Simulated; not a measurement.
One change: `B[SiH2]F` becomes `B[SiH](F)CC`.

PBE0-D4/def2-TZVP geometries, multiplicity 1. Each molecule was computed in one conformer, which needn't be the lowest.

```
                                        property  `B[SiH2]F`
         HOMO–LUMO gap (ωB97M-V/def2-TZVPP) / eV        9.99
               LUMO energy (PBE/def2-TZVPP) / eV       -3.71
           HOMO energy (ωB97M-V/def2-TZVPP) / eV      -10.71
           HOMO–LUMO gap (B3LYP/def2-TZVPP) / eV        5.43
             LUMO energy (B3LYP/def2-TZVPP) / eV       -2.91
size of the dipole moment (B3LYP/def2-TZVPP) / D        1.42
```

Problem. What does the change do to each property? (Estimate.)

Solution. Computed: 
| property | `B[SiH](F)CC` | shift |
| --- | --- | --- |
| HOMO–LUMO gap (ωB97M-V/def2-TZVPP) / eV | 9.62 | -0.37 |
| LUMO energy (PBE/def2-TZVPP) / eV | -3.52 | 0.19 |
| HOMO energy (ωB97M-V/def2-TZVPP) / eV | -10.20 | 0.51 |
| HOMO–LUMO gap (B3LYP/def2-TZVPP) / eV | 5.10 | -0.33 |
| LUMO energy (B3LYP/def2-TZVPP) / eV | -2.73 | 0.18 |
| size of the dipole moment (B3LYP/def2-TZVPP) / D | 1.69 | 0.27 |

With PBE0 the HOMO rises by 0.50 eV and the LUMO rises by 0.17 eV, so the gap narrows by about 0.33 eV. PBE moves the HOMO by 0.47 eV and ωB97M-V by 0.51 eV. Dipoles are sizes alone; their direction can turn.

B3LYP here is the variant with VWN-RPA as its local correlation; programs differ in this.

Wall-clock times of runs on species here (7 to 13 atoms): PBE0-D4/def2-TZVPP single point (2 runs), 1.1 to 2.7 s each on 2 to 4 threads; B97M-V/def2-TZVPP single point, 3.2 s on 2 threads; PBE0-D4/def2-TZVP relaxation (2 runs), 6.5 to 27 s each on 2 to 4 threads; PBE0-D4/def2-TZVP vibrational analysis, 31 s on 2 threads. They ran on Arm Neoverse V2 or Intel Xeon Platinum 8488C. The hosts were shared, and the program was a development build.
